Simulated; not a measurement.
Reactions of CH6FGaGe (`[CH3][GaH][GeH2][F]`).

Computed with an electronic-structure code on PBE0-D4/def2-TZVP structures; ΔE is electronic, products minus reactants. CBS: MP2 limit from def2 TZ/QZ plus the TZ coupled-cluster correction, frozen cores. This one scheme is used for every species. DFT in def2-TZVPP. B3LYP here is the variant with VWN-RPA as its local correlation; programs differ in this. For Ga, Ge, Se outer-core shells are correlated without core-valence functions, which leaves a few kJ/mol of doubt a bond. Scalar relativity is left out up to krypton. Each species was taken in one conformer, which may not be the lowest. Close contacts that the SMILES don't draw, and that count in the energies: S···Ga 2.84 Å in `[CH3][GaH][SiH2]S`.

```tsv
reaction	PBE-D4 (eV)	B3LYP-D4 (eV)	CCSD/CBS(def2) (eV)	CCSD(T)/CBS(def2) (eV)
`[CH3][GaH][GeH2][F]` + `BO` → `B[O][GeH2][F]` + `[CH3][GaH2]`	0.18	0.06	0.00	0.01
`[CH3][GaH][GeH2][F]` + `O[SiH3]` → `[F][GeH2][O][SiH3]` + `[CH3][GaH2]`	-0.01	-0.15	-0.20	-0.19
`[CH3][GaH][GeH2][F]` + `C[SeH]` → `[CH3][GaH][Se]C` + `[F][GeH3]`	-0.75	-0.79	-0.83	-0.85
`[CH3][GaH][GeH2][F]` + H–F → `[CH3][GaH][F]` + `[F][GeH3]`	-0.63	-0.73	-0.70	-0.68
`[CH3][GaH][GeH2][F]` + `[SiH3]S` → `[CH3][GaH][SiH2]S` + `[F][GeH3]`	0.13	0.26	0.27	0.22
`[CH3][GaH][GeH2][F]` + HCl → `[F][GeH2][Cl]` + `[CH3][GaH2]`	-0.31	-0.37	-0.39	-0.38
`[CH3][GaH][GeH2][F]` + `CCF` → `FC[CH2][GeH2][F]` + `[CH3][GaH2]`	0.60	0.58	0.49	0.48
`[CH3][GaH][GeH2][F]` + `[CH3][GeH3]` → `[F][GeH2][CH2][GeH3]` + `[CH3][GaH2]`	0.53	0.50	0.38	0.37
`[CH3][GaH][GeH2][F]` + `NCBO` → `COBCN` + `[F][GeH2][GaH2]`	1.11	1.03	1.11	1.14
`[CH3][GaH][GeH2][F]` + `C[SiH3]` → `[CH3][GeH2][F]` + `[CH3][GaH][SiH3]`	0.22	0.27	0.20	0.19
```

Largest T1 diagnostic: 0.014, for `BO`.

Wall times of runs on species here (2 to 13 atoms): PBE-D4/def2-TZVPP single point (25 runs), 0.2 to 4.1 s each on 2 to 4 threads; B3LYP-D4/def2-TZVPP single point (25 runs), 0.25 to 8.5 s each on 2 to 4 threads; PBE0-D4/def2-TZVP relaxation (25 runs), 0.65 to 87 s each on 2 to 4 threads, plus one NVIDIA H100 GPU for one of the runs; PBE0-D4/def2-TZVP vibrational analysis (19 runs), 1.2 s to 3.6 min each on 2 to 4 threads. They ran on various AMD EPYC and Arm Neoverse processors (where recorded). Some hosts and some GPUs were shared, and the program was a development build.
